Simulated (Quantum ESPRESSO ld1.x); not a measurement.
Problem. The mean radii <r> (bohr) of the occupied orbitals of an atom or ion are listed with their occupations. Calculated with ld1.x of Quantum ESPRESSO 7.5: scalar-relativistic Kohn-Sham, LDA (Slater exchange, VWN5 correlation), spin-polarised, spherical densities, point nucleus.

| orbital | occ. | <r> |
|---|---|---|
| 1s up | 1 | 0.01409 |
| 1s down | 1 | 0.01409 |
| 2s up | 1 | 0.05921 |
| 2s down | 1 | 0.05921 |
| 2p up | 3 | 0.05488 |
| 2p down | 3 | 0.05488 |
| 3s up | 1 | 0.1528 |
| 3s down | 1 | 0.1528 |
| 3p up | 3 | 0.1566 |
| 3p down | 3 | 0.1566 |
| 3d up | 5 | 0.1422 |
| 3d down | 5 | 0.1422 |
| 4s up | 1 | 0.3318 |
| 4s down | 1 | 0.3318 |
| 4p up | 3 | 0.3567 |
| 4p down | 3 | 0.3567 |
| 4d up | 5 | 0.3709 |
| 4d down | 5 | 0.3709 |
| 4f up | 7 | 0.3703 |
| 4f down | 7 | 0.3703 |
| 5s up | 1 | 0.6968 |
| 5s down | 1 | 0.6967 |
| 5p up | 3 | 0.7848 |
| 5p down | 3 | 0.7847 |
| 5d up | 5 | 0.9294 |
| 5d down | 5 | 0.9288 |
| 6s up | 1 | 1.534 |
| 6s down | 1 | 1.526 |
| 6p up | 3 | 1.879 |
| 6p down | 3 | 1.860 |
| 7s up | 1 | 3.774 |
| 6d up | 2 | 2.942 |
| 7d up | 1 | 10.78 |

Name the element and its charge. Open shells, if any, are filled with parallel spins first.

Solution. Z = 90, thorium, charge 0: Th in [Rn] 6d2 7s1 7d1. The 1s radius gives Z: for a bare nucleus <r> = (2 gamma + 1)/(2Z) with gamma = sqrt(1 - (Z/c)^2), 0.01393 bohr for Z = 90, and screening makes it slightly larger (0.01409 here). The occupations add up to 90, and the charge is Z minus that.

Run time: the calculation behind this took 1.6 s of wall time on one thread (processor not recorded).
